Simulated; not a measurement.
Results of a calculation; reference values are marked as such.
The hafnium ion Hf2+, 70 electrons, occupied as [Kr] 4d10 4f14 5s2 5p5 5d2 6d1 (not the ground configuration).

Level of theory: Dirac Kohn-Sham, BLYP, spin-unpolarised, spherical densities, finite nucleus; open shells are shared between the two j in proportion to 2j + 1; Fermi nuclear charge, rms radius 5.347 fm (a radial shooting solver on a logarithmic mesh with Libxc functionals).

Energy parts (eV):
| part | energy |
|---|---|
| total | -410727.89 |
| kinetic | 459273.55 |
| electron-nucleus | -1021034.49 |
| Hartree | 159463.37 |
| exchange-correlation | -8430.32 |

Orbitals (lengths in bohr, moments of r in powers of bohr):
| orbital | occ. | eigenvalue (eV) | <r^4> | <r> |
|---|---|---|---|---|
| 1s1/2 | 2 | -65210.53 | 6.626e-07 | 0.01899 |
| 2s1/2 | 2 | -11166.19 | 0.0001002 | 0.07977 |
| 2p1/2 | 2 | -10668.39 | 0.00006065 | 0.06611 |
| 2p3/2 | 4 | -9476.146 | 0.00008639 | 0.07384 |
| 3s1/2 | 2 | -2562.674 | 0.003733 | 0.2082 |
| 3p1/2 | 2 | -2341.403 | 0.003311 | 0.1981 |
| 3p3/2 | 4 | -2085.921 | 0.004305 | 0.2125 |
| 3d3/2 | 4 | -1710.396 | 0.002954 | 0.1863 |
| 3d5/2 | 6 | -1654.663 | 0.003201 | 0.1908 |
| 4s1/2 | 2 | -535.5910 | 0.08940 | 0.4682 |
| 4p1/2 | 2 | -444.8650 | 0.09867 | 0.4746 |
| 4p3/2 | 4 | -386.3886 | 0.1288 | 0.5076 |
| 4d3/2 | 4 | -237.0645 | 0.1713 | 0.5286 |
| 4d5/2 | 6 | -226.3572 | 0.1866 | 0.5401 |
| 5s1/2 | 2 | -90.6725 | 2.993 | 1.126 |
| 5p1/2 | 1.66667 | -64.5932 | 4.708 | 1.245 |
| 5p3/2 | 3.33333 | -56.4562 | 6.421 | 1.345 |
| 4f5/2 | 6 | -42.0855 | 0.8090 | 0.6635 |
| 4f7/2 | 8 | -40.3280 | 0.8799 | 0.6752 |
| 5d3/2 | 0.8 | -23.3027 | 30.17 | 1.899 |
| 5d5/2 | 1.2 | -22.5806 | 33.28 | 1.948 |
| 6d3/2 | 0.4 | -8.3385 | 1279 | 5.155 |
| 6d5/2 | 0.6 | -8.2195 | 1347 | 5.225 |

The highest occupied level is 6d5/2 at -8.219 eV. Summed over all electrons, <r^2> = 66.01 bohr^2, which gives a Langevin (diamagnetic) susceptibility term of -52.3 x 10^-6 cm^3/mol. The electron density at the nucleus is 1.209e+06 e/bohr^3.

Run time: the run behind this took 5.8 s of wall time on one thread (processor not recorded).
